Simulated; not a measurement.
Reactions of C4H9Br (`CCCCBr`).

Isolated molecules relaxed with PBE0-D4/def2-TZVP; ΔE leaves out vibrations. CBS: MP2 limit from def2 TZ/QZ plus the TZ coupled-cluster correction, frozen cores. This one scheme is used for every species. DFT in def2-TZVPP. For Br, Ga outer-core shells are correlated without core-valence functions, which leaves a few kJ/mol of doubt a bond. Scalar relativity is left out up to krypton. Each species was taken in one conformer, which may not be the lowest.

| reaction | CCSD(T)/CBS(def2) (eV) |
| --- | --- |
| `CCCCBr` + `O[SiH2]F` → `CC[SiH](O)F` + `CCBr` | -0.39 |
| `CCCCBr` + H₂O → `CCCCO` + HBr | 0.45 |
| `CCCCBr` + `C=O` → `O=CCCBr` + ethane | ? |
| `CCCCBr` + `BO` → `BOCCC` + `CBr` | 0.49 |
| `CCCCBr` + `[OH][Ga]([F])[SH]` → `C[O][Ga]([F])[SH]` + `CCCBr` | 0.65 |
| `CCCCBr` + `BBC` → `BB(C)CC` + `CCBr` | -0.36 |
| `CCCCBr` + `OBCO` → `CB(O)CO` + `CCCBr` | -0.40 |
| `CCCCBr` + `C=O` → `CCCC=O` + `CBr` | ? |
| `CCCCBr` + HCl → `ClCBr` + propane | ? |

Fill in the missing values. (An estimate is asked.)

Computed: `CCCCBr` + `C=O` → `O=CCCBr` + ethane: -0.25 eV; `CCCCBr` + `C=O` → `CCCC=O` + `CBr`: -0.26 eV; `CCCCBr` + HCl → `ClCBr` + propane: +0.50 eV.

Largest T1 diagnostic: 0.015, for `C=O`.

Wall-clock times of runs on species here: PBE0-D4/def2-TZVP vibrational analysis (17 runs), 0.8 s to 3.7 min each. They ran on 2 to 4 threads of various AMD EPYC and Arm Neoverse processors (where recorded), plus one NVIDIA H100 GPU for 2 of the runs. Some shared hosts and GPUs; development build.
